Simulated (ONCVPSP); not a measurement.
**Logarithmic derivatives: Pa (Z = 91), ONCV**

protactinium, optimised norm-conserving Vanderbilt (ONCV), made with ONCVPSP 4.0.1 (PBEsol, scalar-relativistic). Core [Xe] 4f14 5d10, reference 5f2 6s2 6p6 6d2 7s1. Waves: 6s+7s: rc 2.74 bohr, ncon 3, nbas 6, qcut 6.2 1/bohr, 2 projectors; 6p: rc 2.84 bohr, ncon 5, nbas 10, qcut 4.7 1/bohr, 2 projectors, debl 0.9 Ha; 6d: rc 4.30 bohr, ncon 3, nbas 7, qcut 4.7 1/bohr, 2 projectors, debl 1.7 Ha; 5f: rc 1.44 bohr, ncon 4, nbas 8, qcut 7.3 1/bohr, 2 projectors, debl 2.8 Ha. Local part: polynomial inside 0.92 bohr (lpopt 5, dvloc0 3 Ha). Core correction: Teter function, fcfact 4.75, rcfact 1.6.

The phase is arctan(r·R′/R) of the radial function R(r), unwrapped; energies in Ha, scanned from -3 to 5 Ha. A pole is an energy at which the radial function vanishes at the test radius. The pseudo phase is shifted by a multiple of π to meet the all-electron one at the reference energy, and phase errors are pseudo minus all-electron; the curves can meet again beyond the range given. Levels narrower than the energy grid can be missing from the lists of poles. Where the grid stepped over a known ghost or core level, its pole and its step of π were put in at the level’s energy.

**Question.** For each channel, where are the poles, and over which energies does the pseudopotential scatter like the atom?

**Answer.**

```csv
channel,radius (bohr),reference energy (Ha),"poles, all-electron","poles, pseudo",unbroken range about the reference energy with phases within 0.05 rad,phase error 1 Ha above the reference energy (rad)
s,2.79,-0.14,"-1.58, 1.89","-1.58, 1.82, 3.19",below 2.4,-0.002
p,2.89,-0.80,"-0.61, 2.60","-0.61, 2.53",below 3.4,-0.000
d,4.36,-0.07,"0.05, 1.24, 3.19","-0.58, 0.05, 1.24, 3.24",-0.6 to 4.0,+0.001
f,1.46,-0.06,1.80,1.80,the whole range,+0.000
```

Note: ghosts flagged at negative energy: s at -420.6 eV, p at -182.6 eV, d at -15.9 eV; GHOST(+) flagged for s at 80.5 eV. A true bound ghost makes a file unfit for plane-wave use.

Phases in the p channel:

```
E (Ha)  all-electron  pseudo
 -2.98         1.386   1.386
 -2.76         1.375   1.375
 -2.54         1.361   1.361
 -2.32         1.344   1.344
 -2.10         1.322   1.322
 -1.88         1.292   1.292
 -1.66         1.247   1.247
 -1.44         1.167   1.167
 -1.22         0.970   0.970
 -1.00        -0.037  -0.037
 -0.78        -1.351  -1.351
 -0.56        -1.609  -1.609
 -0.34        -1.729  -1.729
 -0.12        -1.830  -1.830
  0.10        -1.958  -1.958
  0.32        -2.180  -2.180
  0.54        -2.688  -2.689
  0.76        -3.598  -3.600
  0.98        -4.146  -4.149
  1.20        -4.375  -4.377
  1.42        -4.491  -4.493
  1.64        -4.562  -4.564
  1.86        -4.611  -4.614
  2.08        -4.647  -4.652
  2.30        -4.678  -4.683
  2.52        -4.704  -4.711
  2.74        -4.728  -4.739
  2.96        -4.752  -4.769
  3.18        -4.777  -4.805
  3.40        -4.805  -4.855
  3.62        -4.841  -4.945
  3.84        -4.889  -5.186
  4.06        -4.965  -6.514
  4.28        -5.109  -7.488
  4.50        -5.487  -7.677
  4.72        -6.572  -7.754
  4.94        -7.302  -7.800
```

Cost: the ONCVPSP run behind this needed 5 s on one thread (processor not recorded).
